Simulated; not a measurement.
No+, 101 electrons, occupied as [Rn] 5f13 6d1.5 7s0.5 (fractional occupations, a model configuration).

Method: scalar-relativistic Kohn-Sham, SCAN, spin-polarised, spherical densities, finite nucleus; open shells are filled with parallel spins first (spin-orbit coupling, left out, can overturn this in heavy ions); meta-GGA in the generalised Kohn-Sham scheme; Fermi nuclear charge, rms radius 5.9 fm (estimated from 0.836 A^(1/3) + 0.57 fm); computed with a radial shooting solver on a logarithmic mesh with Libxc functionals.

Energy parts (eV):
total: -994479.56
kinetic: 1229062.73
electron-nucleus: -2571665.73
Hartree: 363701.53
exchange-correlation: -15578.10

Orbitals (lengths in bohr, moments of r in powers of bohr; <r^-3> diverges for s and p1/2; r(max) is where P^2 peaks):
orbital  occ.  eigenvalue (eV)      <r^2>  <r^-3>    r(max)
1s up       1        -150101.4  0.0001927       -  0.006631
1s down     1        -150101.4  0.0001927       -  0.006631
2s up       1        -29295.05   0.002835       -   0.04081
2s down     1        -29295.02   0.002835       -   0.04081
2p up       3        -23317.03   0.002706   74770   0.03612
2p down     3        -23317.00   0.002706   74770   0.03612
3s up       1        -7655.907    0.01822       -    0.1165
3s down     1        -7655.776    0.01822       -    0.1165
3p up       3        -6029.657    0.02050   18920    0.1220
3p down     3        -6029.500    0.02050   18920    0.1220
3d up       5        -4835.879    0.01729    1884    0.1005
3d down     5        -4835.725    0.01729    1884    0.1005
4s up       1        -2078.101    0.08233       -    0.2584
4s down     1        -2077.974    0.08233       -    0.2584
4p up       3        -1548.083    0.09917    5252    0.2812
4p down     3        -1547.978    0.09917    5252    0.2812
4d up       5        -1090.929     0.1073   486.9    0.2837
4d down     5        -1090.798     0.1072   486.8    0.2837
4f up       7        -636.0094     0.1006   112.6    0.2423
4f down     7        -635.8050     0.1006   112.6    0.2424
5s up       1        -490.2076     0.3336       -    0.5239
5s down     1        -489.5332     0.3333       -    0.5238
5p up       3        -319.9306     0.4314    1368    0.5890
5p down     3        -319.0915     0.4311    1370    0.5887
5d up       5        -161.3759     0.5765   108.3    0.6534
5d down     5        -160.4969     0.5766   108.3    0.6530
5f up       7         -17.5866      1.276   13.79    0.7797
5f down     6         -16.7335      1.257   13.84    0.7806
6s up       1         -74.1910      1.628       -     1.096
6s down     1         -73.5148      1.618       -     1.095
6p up       3         -36.0493      2.719   192.5     1.344
6p down     3         -35.0453      2.649   197.3     1.339
6d up     1.5          -7.7970      8.605   5.348     2.018
7s up     0.5         -11.2262      11.60       -     2.816

The highest occupied level is 6d up at -7.797 eV. The electron density at the nucleus is 1.636e+07 e/bohr^3 (large components only). Summed over all electrons, <r^2> = 67.14 bohr^2, which gives a Langevin (diamagnetic) susceptibility term of -53.2 x 10^-6 cm^3/mol. Spin moment in Bohr magnetons: 3. The density falls to 0.001 e/bohr^3 at r = 4.34 bohr.

Empty levels of this run are not shown, since the potential may be unsettled where no density lies.

Run time: the calculation behind this took 0.26 s on one thread (processor not recorded).
